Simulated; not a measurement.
Born–Oppenheimer molecular dynamics of F3GeHO (6 atoms, charge 0, multiplicity 1). It goes on from the last frame of an earlier run, with new velocities.

Computed with RHF/def2-SVP.

* ensemble: NVE (velocity Verlet)
* time step: 0.5 fs
* steps asked: 100
* starting velocities drawn for: 3000 K
* seed: 104926

First frame:

```xyz
6
Properties=species:S:1:pos:R:3
Ge -0.023 -0.012 0.021
O -0.087 -0.091 1.747
H -0.791 0.337 2.153
F 1.593 -0.016 -0.563
F -0.805 1.343 -0.528
F -0.731 -1.370 -0.646
```

What does the run give?

All steps were run.

| Item | Value |
| --- | --- |
| steps done | 100 |
| time covered | 50 fs |
| mean temperature over the second half | 1324 K |
| spread of the potential energy over the second half | 40.2 meV per atom |
| mean potential energy of the second half above the start | 145.2 meV per atom |

The conserved energy stayed within 2 meV per atom of its start (net change 1.1 meV per atom), so the integration is sound. A run of 0.05 ps of so small a system gives no equilibrium averages.

What happens to the structure?

The same pairs are bonded in the first frame and the last. Pairs count as bonded within 1.25 times the sum of covalent radii (0.12 Å more for H–H). Another seed would give other details.

How do temperature and energy run in time?


| time (fs) | T (K) | potential energy less start (eV) | conserved less start (meV/atom) |
| --- | --- | --- | --- |
| 0.0 | 3000 | 0.000 | 0.00 |
| 1.5 | 2664 | 0.178 | 0.71 |
| 3.0 | 2100 | 0.473 | 1.33 |
| 4.5 | 2215 | 0.409 | 0.55 |
| 6.0 | 1930 | 0.555 | 0.31 |
| 7.5 | 1513 | 0.776 | 1.26 |
| 9.0 | 1658 | 0.695 | 0.23 |
| 10.5 | 1196 | 0.941 | 1.38 |
| 12.0 | 1423 | 0.821 | 0.97 |
| 13.5 | 1713 | 0.664 | -0.23 |
| 15.0 | 1327 | 0.876 | 1.85 |
| 16.5 | 1809 | 0.614 | -0.24 |
| 18.0 | 1369 | 0.850 | 1.17 |
| 19.5 | 1271 | 0.901 | 1.17 |
| 21.0 | 1509 | 0.770 | -0.20 |
| 22.5 | 905 | 1.095 | 1.92 |
| 24.0 | 1189 | 0.935 | -0.22 |
| 25.5 | 774 | 1.157 | 1.03 |
| 27.0 | 535 | 1.283 | 1.37 |
| 28.5 | 1006 | 1.032 | 0.23 |
| 30.0 | 831 | 1.128 | 1.08 |
| 31.5 | 981 | 1.047 | 0.48 |
| 33.0 | 1069 | 1.002 | 0.58 |
| 34.5 | 777 | 1.158 | 1.36 |
| 36.0 | 1151 | 0.961 | 0.85 |
| 37.5 | 1438 | 0.808 | 0.00 |
| 39.0 | 1228 | 0.927 | 1.75 |
| 40.5 | 1859 | 0.589 | -0.13 |
| 42.0 | 1634 | 0.713 | 1.06 |
| 43.5 | 1615 | 0.723 | 1.24 |
| 45.0 | 2072 | 0.481 | 0.13 |
| 46.5 | 1753 | 0.652 | 1.21 |
| 48.0 | 1889 | 0.576 | 0.35 |
| 49.5 | 1891 | 0.577 | 0.64 |

Run time: 3.3 min on 1 thread of Arm Neoverse V1 (shared host), peak memory 0.18 GiB.
